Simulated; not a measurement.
`CO[SiH]1[CH2][Al]1[F]` + H₂ → `[F][Al]1[CH2][SiH2]1` + CH₃OH  (hydrogenolysis of the Si–O bond)

Gas-phase electronic energies from the program, PBE0-D4/def2-TZVP geometries. CCSD(T)/CBS is the MP2 limit (def2-TZVPP, def2-QZVPP) plus CCSD(T) − MP2 in def2-TZVPP, frozen cores. This one scheme is used for every species. Functionals use def2-TZVPP. HSE06 is defined as in plane-wave codes. One conformer a species, not always the lowest.

CCSD(T)/CBS gives +72.6 kJ/mol.

Another level gave +71.7 kJ/mol. Which?
A. HF/def2-TZVPP
B. PBE0-D4/def2-TZVPP
C. r2SCAN0-D4/def2-TZVPP
D. HSE06/def2-TZVPP

C. r2SCAN0-D4 71.7, HSE06 60.4, PBE0-D4 65.5, HF/def2-TZVPP 55.4 kJ/mol.

Largest T1 diagnostic among the species: 0.014.

At CCSD(T), def2-SVP lies −22.5 kJ/mol from the extrapolated value and def2-TZVPP −2.2 kJ/mol. In def2-TZVPP, CCSD(T) changes the Hartree–Fock value by +15.0 kJ/mol (the triples alone add +4.8 kJ/mol) and MP2 changes it by +23.5 kJ/mol.

CCSD(T)/CBS has its own doubt, a few kJ/mol and more with outer-core shells, so smaller differences from it don't rank the levels.

Wall times of runs on species here (2 to 12 atoms): CCSD(T)/def2-SVP single point (4 runs), 0.1 to 13 s each on 2 to 4 threads; CCSD(T)/def2-QZVPP single point (2 runs), 0.15 to 87 s each on 2 threads. They ran on Arm Neoverse V1 or Intel Xeon 6975P-C (where recorded). Some hosts were shared with other jobs. The program was a development build.
